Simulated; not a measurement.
Cost and result for the atomization energy of CH9GaSi2 (`[SiH3][CH]([SiH3])[GaH2]`) (13 atoms, 12 bonds).

```xyz
13

Si   -1.3294    0.9965   -0.3797
C     0.2333    0.3159    0.3847
Si   -0.0275   -1.4359    0.9719
Ga    1.7014    0.4395   -0.9277
H    -2.3512    1.3034    0.6577
H    -1.0623    2.2535   -1.1390
H    -1.8979    0.0072   -1.3341
H     0.5041    0.9382    1.2451
H    -1.2083   -1.5455    1.8736
H    -0.2476   -2.3330   -0.1944
H     1.1642   -1.9311    1.7168
H     2.9695    1.2899   -0.5716
H     1.5517   -0.2988   -2.3032
```

The species carries charge 0 and has multiplicity 1. Correlated methods include outer-core shells of Ga, which these sets cover unevenly. Scalar relativity is left out up to krypton. Geometry: relaxed with PBE0-D4/def2-TZVP. Program: an electronic-structure code. All runs use 4 threads of an Arm Neoverse V2 on a shared host. Times are those of one run each, without the atoms' runs, and a repeat can differ threefold. Electronic energies, without spin–orbit coupling; frozen cores. CCSD(T)/CBS adds CCSD(T) − MP2 in def2-TZVPP to the MP2 limit, and its time is that of the two runs behind it. T1 = 0.013. With those shells the extrapolation isn't a true limit. HSE06 is the plane-wave form, built on full-range PBE exchange.

CCSD(T)/CBS is a level of theory with its own doubt, some kJ/mol a heavy atom from the limit and from the frozen cores, so smaller differences don't rank the functionals.

| level | functions | wall time |
| --- | --- | --- |
| revPBE-D4/def2-TZVPP | 289 | 3.2 s |
| PBE-D4/def2-TZVPP (with forces) | 289 | 3.9 s |
| HSE06-D4/def2-TZVPP | 289 | 5.5 s |
| BHLYP-D4/def2-TZVPP | 289 | 5.5 s |
| CAM-B3LYP-D4/def2-TZVPP | 289 | 6 s |
| r2SCAN-D4/def2-TZVPP (with forces) | 289 | 8 s |
| B2PLYP/def2-TZVPP | 289 | 9 s |
| r2SCANh-D4/def2-TZVPP | 289 | 9.5 s |
| CCSD(T)/def2-SVP | 127 | 9.5 s |
| B97M-V/def2-TZVPP | 289 | 14 s |
| MP2/def2-QZVPP | 556 | 39 s |
| CCSD(T)/def2-TZVPP | 289 | 5.1 min |
| CCSD(T)/CBS(def2) | – | 5.7 min |

Task: What atomization energy does each give, and how far from CCSD(T)/CBS? (Estimate.)

Result: The calculation gave: 
```json
{"level": "revPBE-D4/def2-TZVPP", "atomization (kJ/mol)": "3785.2", "difference from CCSD(T)/CBS": "-113.1", "per bond": "-9.4"}
{"level": "PBE-D4/def2-TZVPP (with forces)", "atomization (kJ/mol)": "3835.9", "difference from CCSD(T)/CBS": "-62.4", "per bond": "-5.2"}
{"level": "HSE06-D4/def2-TZVPP", "atomization (kJ/mol)": "3841.1", "difference from CCSD(T)/CBS": "-57.2", "per bond": "-4.8"}
{"level": "BHLYP-D4/def2-TZVPP", "atomization (kJ/mol)": "3842.3", "difference from CCSD(T)/CBS": "-56.0", "per bond": "-4.7"}
{"level": "CAM-B3LYP-D4/def2-TZVPP", "atomization (kJ/mol)": "3889.0", "difference from CCSD(T)/CBS": "-9.3", "per bond": "-0.8"}
{"level": "r2SCAN-D4/def2-TZVPP (with forces)", "atomization (kJ/mol)": "3884.5", "difference from CCSD(T)/CBS": "-13.8", "per bond": "-1.2"}
{"level": "B2PLYP/def2-TZVPP", "atomization (kJ/mol)": "3820.5", "difference from CCSD(T)/CBS": "-77.8", "per bond": "-6.5"}
{"level": "r2SCANh-D4/def2-TZVPP", "atomization (kJ/mol)": "3877.0", "difference from CCSD(T)/CBS": "-21.3", "per bond": "-1.8"}
{"level": "CCSD(T)/def2-SVP", "atomization (kJ/mol)": "3667.2", "difference from CCSD(T)/CBS": "-231.1", "per bond": "-19.3"}
{"level": "B97M-V/def2-TZVPP", "atomization (kJ/mol)": "3906.5", "difference from CCSD(T)/CBS": "8.2", "per bond": "0.7"}
{"level": "MP2/def2-QZVPP", "atomization (kJ/mol)": "3844.3", "difference from CCSD(T)/CBS": "-54.0", "per bond": "-4.5"}
{"level": "CCSD(T)/def2-TZVPP", "atomization (kJ/mol)": "3817.7", "difference from CCSD(T)/CBS": "-80.6", "per bond": "-6.7"}
{"level": "CCSD(T)/CBS(def2)", "atomization (kJ/mol)": "3898.3", "difference from CCSD(T)/CBS": "0.0", "per bond": "0.0"}
```

Leaving LDA and LC-ωPBE aside and taking each functional with its dispersion term where it has one, the values, not all of them listed here, spread over 128.8 kJ/mol, from revPBE-D4 to ωB97X-V. LDA lies +480.1 kJ/mol from PBE without D4, its usual overbinding. From PBE to PBE0 (25 % exact exchange), in def2-TZVPP and without D4, the atomization energy moves by +9.3 kJ/mol. At CCSD(T), def2-SVP lies −231.1 kJ/mol from the extrapolated value and def2-TZVPP −80.6 kJ/mol: correlation converges slowly with the basis, and small sets miss more of it in the bonded molecule than in its fragments.
